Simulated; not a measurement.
Computed with an electronic-structure code on PBE0-D4/def2-TZVP structures; ΔE is electronic, products minus reactants. CCSD(T)/CBS adds triple-zeta CCSD(T) − MP2 to the extrapolated MP2 energy (def2 sets, frozen cores). This one scheme is used for every species. DFT in def2-TZVPP. For Ga outer-core shells are correlated without core-valence functions, which leaves a few kJ/mol of doubt a bond. Scalar relativity is left out up to krypton. One conformer a species, not always the lowest.

Reaction (ligand exchange at a Ga–N bond): `CN(C)[NH][Ga]([CH3])[CH3]` + `[CH3][Ga]([CH3])[OH]` → `[CH3][Ga]([CH3])[O][Ga]([CH3])[CH3]` + `CN(C)N`

```
                              species  PBE energy (Eh)
          `CN(C)[NH][Ga]([CH3])[CH3]`      -2194.04394
               `[CH3][Ga]([CH3])[OH]`      -2080.12106
`[CH3][Ga]([CH3])[O][Ga]([CH3])[CH3]`      -4083.85880
                             `CN(C)N`       -190.31334
```

Problem. Work out ΔE.

Solution. ΔE = (-4083.85880) + (-190.31334) − (-2194.04394) − (-2080.12106) = -0.00714 Eh = -4.5 kcal/mol. CCSD(T)/CBS gives -5.1 kcal/mol.

Largest T1 diagnostic among the species: 0.013.

In def2-TZVPP, CCSD(T) changes the Hartree–Fock value by +2.4 kcal/mol (the triples alone add +0.1 kcal/mol) and MP2 changes it by +2.6 kcal/mol.

Wall times of runs on species here (11 to 20 atoms): PBE0-D4/def2-TZVPP single point (4 runs), 2.1 to 7 s each on 2 to 5 threads, plus one NVIDIA H100 GPU for 2 of the runs; PBE0-D4/def2-TZVP vibrational analysis, 2.1 min on 4 threads. The processor was AMD EPYC 7R13 (where recorded). Some hosts and some GPUs were shared with other jobs. The program was a development build.
